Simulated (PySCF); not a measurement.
Two-component Hartree-Fock for At⁶⁸⁺ (astatine, charge +68)

Start: [Ne] 3s2 3p5; 3p1/2 filled at m_j = +1/2; 3p3/2 filled at m_j = -3/2, -1/2, +1/2, +3/2. Calculated with PySCF 2.14 in an even-tempered Gaussian basis (17 s from 24 bohr⁻², ratio 2.4; 15 p from 31 bohr⁻², ratio 2.4; 4 d from 110 bohr⁻², ratio 2.6; 4 f from 160 bohr⁻², ratio 2.6): generalised Hartree-Fock with the X2C-1e Hamiltonian and a Gaussian nucleus; one run each with spin-orbit coupling (SO) screened by Boettger's factors, then bare. This is a chosen level, not necessarily the ground level.

```csv
spinor shell,electrons,"ε, screened SO (eV)","ε, bare SO (eV)",weight of nominal j (bare SO),"rms radius, bare SO (bohr)"
1s1/2,2,-101983.9,-101982.0,1.000,0.0172
2s1/2,2,-23136.0,-23135.6,1.000,0.0687
2p1/2,2,-22480.7,-22539.9,1.000,0.0577
3s1/2,2,-9143.0,-9142.9,1.000,0.166
3p1/2,1,-8898.4,-8913.8,1.000,0.157
3p3/2,4,-8189.6,-8185.3,1.000,0.171
```

Q: Where does 2p3/2 lie, and what is the 2p spin-orbit splitting (bare SO)?

A: At -19821.7 eV, 2718.2 eV above 2p1/2.

```json
{"quantity": "E (hartree)", "screened SO": "-17433.89990", "bare SO": "-17435.89265"}
{"quantity": "M_J", "screened SO": "1/2", "bare SO": "1/2"}
{"quantity": "⟨J²⟩", "screened SO": "0.750", "bare SO": "0.750"}
{"quantity": "⟨L²⟩", "screened SO": "2.074", "bare SO": "2.079"}
{"quantity": "⟨S²⟩", "screened SO": "0.824", "bare SO": "0.828"}
```

Each row is a mean over spinors that exchange with the open shell spreads, by up to 26.741 eV (2p1/2).

Breit and QED terms are absent; they matter most for the inner s and p1/2 levels.

Densities and radii are taken from the X2C orbitals without a picture-change correction, which distorts them close to the nucleus.
